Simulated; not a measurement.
Values are calculated unless marked as measured or tabulated.
How relativity changes the ionisation of neutral francium ([Rn] 7s1) to Fr+ ([Rn]). Spin-unpolarised spherical Kohn-Sham, LDA (Slater exchange, Perdew-Wang correlation), point nucleus unless stated (finite: rms radius 5.6951 fm), a radial shooting solver on a logarithmic mesh with Libxc functionals. A level marked "c x" has the speed of light scaled by that factor.

| level | E(Fr) (hartree) | E(Fr+) (hartree) | IE (eV) | HOMO | <r> HOMO (bohr) |
|---|---|---|---|---|---|
| non-rel. | -22470.2839 | -22470.1479 | 3.700 | 7s | 5.999 |
| scalar-rel. | -24246.0952 | -24245.9412 | 4.190 | 7s | 5.386 |
| scalar-rel., finite nucleus | -24235.9368 | -24235.7829 | 4.187 | 7s | 5.389 |
| Dirac | -24316.1496 | -24315.9956 | 4.190 | 7s1/2 | 5.393 |
| Dirac, finite nucleus | -24305.8284 | -24305.6745 | 4.187 | 7s1/2 | 5.396 |
| Dirac, c x 0.85 | -25340.1679 | -25340.0015 | 4.526 | 7s1/2 | 5.071 |
| Dirac, c x 3 | -22637.9758 | -22637.8384 | 3.739 | 7s1/2 | 5.943 |
| Dirac, c x 100 | -22470.4317 | -22470.2957 | 3.700 | 7s1/2 | 5.999 |

NIST Atomic Spectra Database: 4.073 eV (measured). The relativistic part of the total energy of Fr is -1836 hartree (Dirac, finite nucleus), 8.2 % of the non-relativistic value. Spin polarisation and multiplet splitting of open shells are left out at every level.

Beside tabulated values, note that relativity, absent from the non-relativistic runs, is large for the heavy elements, and spin-unpolarised runs miss the spin-polarisation part of the exchange energy of open shells, and scalar-relativistic runs lack spin-orbit coupling.

Time and hardware: 16 timed runs behind this needed 0.16 to 0.27 s of wall time each (median 0.23 s), on one thread (processor not recorded).
